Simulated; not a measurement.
**Energy profile**

The step: CH₆Si ([CH3][SiH3]) + SiH₄O ([OH][SiH3]) → Si₂H₆O ([SiH3][O][SiH3]) + CH₄; bonds formed: Si1–O7, C2–H6; bonds broken: Si1–C2, H6–O7 (atoms numbered as in the saddle structure below).

```
14
angstrom
Si -1.0734 0.3309 0.6938
C -0.4178 -1.7184 0.5852
H -1.5725 1.0833 -0.4918
H -2.3556 -0.3138 1.1452
H -0.7043 1.1174 1.8956
H 0.3558 -0.6963 0.1918
O 0.7348 0.4739 0.0260
Si 1.4274 1.3193 -1.2070
H -1.2160 -2.1037 -0.0468
H -0.6146 -1.9488 1.6312
H 0.5004 -2.2643 0.3151
H 2.7546 0.7194 -1.5007
H 0.5847 1.2614 -2.4324
H 1.5965 2.7397 -0.8051
```

Electronic energies by CCSD(T) at an estimated basis limit (MP2 extrapolated from triple and quadruple zeta, plus CCSD(T) − MP2 in triple zeta), on PBE0-D4/def2-TZVP structures; CH₁₀OSi₂, closed shell; no counterpoise correction. Basis: def2-TZVPP and def2-QZVPP; cores frozen in the correlated methods. Extrapolation: Hartree–Fock as exp(−7.88 √X), correlation as X^−2.97.

Give the profile in kcal/mol, counted from the separated reactants. (Judge from chemistry; the value comes from the calculation.)

The calculation gives:
| point | kcal/mol |
| --- | --- |
| separated: CH₆Si (linked as [CH3][SiH3]; Si1, C2, H3, H4, H5, H9, H10, H11; singlet) + SiH₄O (linked as [OH][SiH3]; H6, O7, Si8, H12, H13, H14; singlet) | 0.00 |
| start structure | -2.41 |
| saddle | 45.38 |
| end structure | -27.57 |
| separated: Si₂H₆O (linked as [SiH3][O][SiH3]; Si1, H3, H4, H5, O7, Si8, H12, H13, H14; singlet) + CH₄ (C2, H6, H9, H10, H11; singlet) | -26.66 |

T1 diagnostic: at most 0.012.

For scale, one of the runs: CCSD(T)/def2-TZVPP, 286 basis functions, launched by `dft run in.yaml --threads 8 --pin off --events-out ev --progress --plain --max-ram 19148MiB`. Time: 120 s of wall clock on 8 CPU threads of an Arm Neoverse V1; the host was shared. Peak host memory: 8.3 GiB.
